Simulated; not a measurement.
Polarisability of the radon ion Rn4+, [Hg] 6p2, at imaginary frequency. All-electron calculation, scalar-relativistic Kohn-Sham, LDA (Slater exchange, VWN5 correlation), spin-polarised, spherical densities, finite nucleus; open shells are filled with parallel spins first (spin-orbit coupling, left out, can overturn this in heavy ions); Fermi nuclear charge, rms radius 5.6915 fm. Program: a radial shooting solver on a logarithmic mesh with Libxc functionals. Response by self-consistent Sternheimer equations with the Hartree and adiabatic LDA kernel, the relativistic mass of each level held fixed and spin-orbit coupling left out.

w (hartree),alpha1(iw) (bohr^3)
0.00266,8.157
0.0143,8.155
0.0360,8.142
0.0697,8.102
0.118,8.001
0.186,7.784
0.280,7.366
0.413,6.648
0.605,5.586
0.892,4.284
1.35,2.985
2.12,1.878
3.59,1.006
6.94,0.3981
17.5,0.09720

Static values: alpha1 = 8.157 bohr^3 (1.209 angstrom^3; uncoupled 13.65). C6 = 50.72, triple-dipole C9 = 285.8 atomic units. One-pole (London) frequency 4 C6 / (3 alpha1^2) = 1.016 hartree, against 1.684 for minus the highest occupied eigenvalue.

Run time: the calculation behind this took 2 s of wall time on one thread (processor not recorded).
